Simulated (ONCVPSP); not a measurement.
Pseudopotential generation for neptunium (Np): ONCV, LDA (Perdew-Wang 92), scalar-relativistic.

ONCVPSP 4.0.1 was run on this input:

```
# ATOM AND REFERENCE CONFIGURATION
# atsym  z   nc   nv     iexc    psfile
  Np 93.00   13    5  -001012      upf
#
#   n    l    f
    1    0    2.00
    2    0    2.00
    2    1    6.00
    3    0    2.00
    3    1    6.00
    3    2   10.00
    4    0    2.00
    4    1    6.00
    4    2   10.00
    4    3   14.00
    5    0    2.00
    5    1    6.00
    5    2   10.00
    5    3    4.00
    6    0    2.00
    6    1    6.00
    6    2    2.00
    7    0    1.00
#
# PSEUDOPOTENTIAL AND OPTIMIZATION
# lmax
    3
#
#   l,   rc,      ep,       ncon, nbas, qcut
    0    1.80    0.00    3    6    6.00
    1    2.10    0.00    4    8    3.60
    2    4.00    0.00    3    8    3.70
    3    1.45    0.00    4    8   13.00
#
# LOCAL POTENTIAL
# lloc, lpopt,  rc(5),   dvloc0
    4    4    1.15    2.00
#
# VANDERBILT-KLEINMAN-BYLANDER PROJECTORs
# l, nproj, debl
    0    2    2.30
    1    3    0.40
    2    2    1.20
    3    2    1.40
#
# MODEL CORE CHARGE
# icmod, fcfact, rcfact
    1    0.45    0.00
#
# LOG DERIVATIVE ANALYSIS
# epsh1, epsh2, depsh
   -3.00    5.00    0.02
#
# OUTPUT GRID
# rlmax, drl
    6.00    0.01
#
# TEST CONFIGURATIONS
# ncnf
    4
# nvcnf
#   n    l    f
    5
    5    3    4.00
    6    0    2.00
    6    1    6.00
    6    2    1.00
    7    0    2.00
#
    5
    5    3    4.00
    6    0    2.00
    6    1    6.00
    6    2    1.00
    7    0    1.00
#
    5
    5    3    4.00
    6    0    2.00
    6    1    6.00
    6    2    1.00
    7    0    0.00
#
    5
    5    3    3.00
    6    0    2.00
    6    1    6.00
    6    2    0.00
    7    0    0.00
#
```

Command:

```bash
oncvpsp.x < Np.dat > Np.out
```

The program printed (shortened: citation, most of the input echo, consistency checks and plot data are left out):

```
ONCVPSP  (Optimized Norm-Conservinng Vanderbilt PSeudopotential)
scalar-relativistic version 4.0.1

#   n    l    f        energy (Ha)
    1    0    2.00    -4.3783604E+03
    2    0    2.00    -8.2208612E+02
    2    1    6.00    -6.8011522E+02
    3    0    2.00    -2.0830318E+02
    3    1    6.00    -1.6902907E+02
    3    2   10.00    -1.3561258E+02
    4    0    2.00    -5.3410228E+01
    4    1    6.00    -4.0592891E+01
    4    2   10.00    -2.7928260E+01
    4    3   14.00    -1.4565865E+01
    5    0    2.00    -1.1955609E+01
    5    1    6.00    -7.9572433E+00
    5    2   10.00    -3.8174155E+00
    5    3    4.00    -1.3324890E-01
    6    0    2.00    -1.8135823E+00
    6    1    6.00    -8.5823110E-01
    6    2    2.00    -7.2729534E-02
    7    0    1.00    -1.5386631E-01

Reference configufation results
  iterations    30
  all-electron total energy (Ha)   -2.87529712D+04

Begin loop to  construct optimized pseudo wave functions
and semi-local pseudopoentials for all angular momenta

Calculating optimized projector #   1

 for l=   0

    Fraction of norm inside rc  0.804867
    Optimizing pswf for qcut=   5.99 a_B^-1,  ecut=  17.93 Ha
    Residual kinetic energy error=  2.53D-05 Ha
 ERROR pspot:  first pseudo wave function has node,          program will stop
 ERROR pspot: try changing psp parameters for this l
```

The run stopped because the optimised pseudo-wave of the first projector has a node, so the radial equation cannot be inverted for a potential.

The run took about 0.26 s on one core of a shared server CPU.
